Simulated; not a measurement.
Consider the substitution at a C–O bond: `N#COC(F)[SiH3]` + `OCF` → `N#COCF` + `OC(F)[SiH3]`.

Program: an electronic-structure code. Geometries: PBE0-D4/def2-TZVP. ΔE: electronic, gas phase. CBS: MP2 limit from def2 TZ/QZ plus the TZ coupled-cluster correction, frozen cores. This one scheme is used for every species. Functionals use def2-TZVPP. B3LYP here is the variant with VWN-RPA as its local correlation; programs differ in this. Each species was taken in one conformer, which may not be the lowest.

`N#COC(F)[SiH3]`:

Cartesian coordinates in Å:
```
N 2.128 -1.962 1.857
C 1.472 -1.500 1.028
O 0.771 -0.997 0.070
C -0.172 0.014 0.452
F -1.236 -0.599 1.046
Si -0.719 0.932 -1.142
H 0.299 0.656 1.204
H -1.272 -0.071 -2.079
H -1.744 1.920 -0.731
H 0.474 1.607 -1.704
```

`OCF`:

Z-matrix (Å, degrees):
```
C
F 1 1.381
O 1 1.370 2 111.1
H 1 1.091 2 107.8 3 -117.4
H 1 1.096 2 106.3 3 123.2
H 3 0.962 1 109.3 2 70.7
```

`N#COCF`:

```xyz
7

N     0.784   -2.255    0.740
C     0.705   -1.109    0.638
O     0.662    0.176    0.547
C    -0.302    0.699   -0.354
F    -1.530    0.610    0.196
H    -0.031    1.746   -0.481
H    -0.287    0.133   -1.287
```

`OC(F)[SiH3]`:

```xyz
9

O     1.312   -0.947    0.190
C     0.550   -0.008   -0.469
F     1.237    1.207   -0.533
Si   -1.078    0.259    0.498
H     2.063   -1.197   -0.359
H     0.374   -0.289   -1.517
H    -0.751    0.640    1.892
H    -1.845    1.338   -0.172
H    -1.862   -1.002    0.471
```

```json
{"level": "B3LYP-D4", "ΔE (kJ/mol)": "2.3"}
{"level": "B2PLYP", "ΔE (kJ/mol)": "2.1"}
```

What does CCSD(T)/CBS give? (An estimate is asked.)

Computed: +2.7 kJ/mol. The listed levels differ from it by -0.4, -0.6 kJ/mol.

Largest T1 diagnostic among the species: 0.014.

CCSD(T)/CBS has its own doubt, a few kJ/mol and more with outer-core shells, so smaller differences from it don't rank the levels.

Wall-clock times of runs on species here (6 to 10 atoms): PBE0-D4/def2-TZVPP single point (4 runs), 0.9 to 3.4 s each on 2 to 4 threads; B3LYP-D4/def2-TZVPP single point (4 runs), 1.1 to 6 s each on 2 to 4 threads; CCSD(T)/def2-TZVPP single point (4 runs), 7.5 s to 4 min each on 2 to 4 threads, plus one NVIDIA H100 GPU for one of the runs; PBE0-D4/def2-TZVP vibrational analysis (2 runs), 24 s to 2.2 min each on 2 threads. They ran on AMD EPYC 7R13 or Arm Neoverse V1 (where recorded). Some hosts and some GPUs were shared, so the times are rough. The program was a development build.
